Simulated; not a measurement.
Md LXXVIII, 24 electrons, occupied as [Ar] 3d6. All-electron calculation, Dirac Kohn-Sham, BLYP, spin-unpolarised, spherical densities, finite nucleus; open shells fill j = l - 1/2 first; Fermi nuclear charge, rms radius 5.89 fm (estimated from 0.836 A^(1/3) + 0.57 fm). Program: a radial shooting solver on a logarithmic mesh with Libxc functionals.

Normalised radial functions P(r) = r R(r) (large component), r in bohr:

r          2p1/2    3p3/2
0.001308  0.4124   0.0281
0.001624  0.4973   0.0414
0.002015  0.6020   0.0606
0.002501  0.7318   0.0882
0.003104  0.8931   0.1278
0.003852  1.0933   0.1836
0.004781  1.3407   0.2614
0.005934  1.6431   0.3676
0.007364  2.0067   0.5093
0.009067  2.4157   0.6847
0.01125   2.8938   0.9095
0.01397   3.4034   1.1714
0.01733   3.9011   1.4495
0.02151   4.3188   1.7004
0.0267    4.5681   1.8523
0.03314   4.5563   1.8076
0.04113   4.2178   1.4612
0.05104   3.5548   0.7445
0.06335   2.6646  -0.3107
0.07862   1.7265  -1.5166
0.09758   0.9338  -2.5372
0.1201    0.4185  -3.0072
0.1491    0.1387  -2.7910
0.1851    0.0327  -2.0166
0.2297    0.0051  -1.1047
0.285     0.0005  -0.4376
0.3538    0.0000  -0.1176
0.4391    0.0000  -0.0200

2p1/2: eigenvalue -33465 eV, 0 radial nodes, <r> = 0.0386 bohr, 90 % of the charge inside 0.0662 bohr. 3p3/2: eigenvalue -10934.2 eV, 1 radial node at r = 0.0598 bohr, <r> = 0.133 bohr, 90 % of the charge inside 0.198 bohr.

Time and hardware: the calculation behind this took 0.06 s of wall time on one thread (processor not recorded).
